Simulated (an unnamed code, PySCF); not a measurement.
Gas-phase reaction in SMILES: [S+]([O-])=O (SO2) [sulfur dioxide] + H+ → [O-][S+]=[OH+]
Geometries: B3LYP-D3(BJ)/def2-TZVP minima from the unnamed code. Unstable Hartree-Fock reference: O=[S+][O-] (SO2), [O-][S+]=[OH+].

Property: proton affinity (enthalpy at 298 K, with B3LYP-D3(BJ) rigid-rotor harmonic-oscillator terms), positive where the reaction releases energy, in kcal/mol. Correlated levels leave the core frozen unless marked. No spin-orbit coupling. Non-relativistic. Basis-set limits of correlation are two-point, X^-3; Hartree-Fock from the larger set.

```json
[
 {"level": "TPSS/def2-TZVPD", "program": "PySCF", "proton affinity (kcal/mol)": "153.4"},
 {"level": "TPSS-D3(BJ)/def2-TZVPD", "program": "PySCF + dftd3", "proton affinity (kcal/mol)": "153.8"},
 {"level": "RPA@PBE/cc-pV(Q+d)Z", "program": "unnamed code", "proton affinity (kcal/mol)": "157.4"},
 {"level": "CCSD/cc-pV(Q+d)Z", "program": "unnamed code", "proton affinity (kcal/mol)": "?"},
 {"level": "CCSD(T)/CBS(cc-pV(T+d)Z,cc-pV(Q+d)Z)", "program": "unnamed code", "proton affinity (kcal/mol)": "151.7"}
]
```

What belongs in the gaps?


- CCSD/cc-pV(Q+d)Z, proton affinity (kcal/mol): 154.5
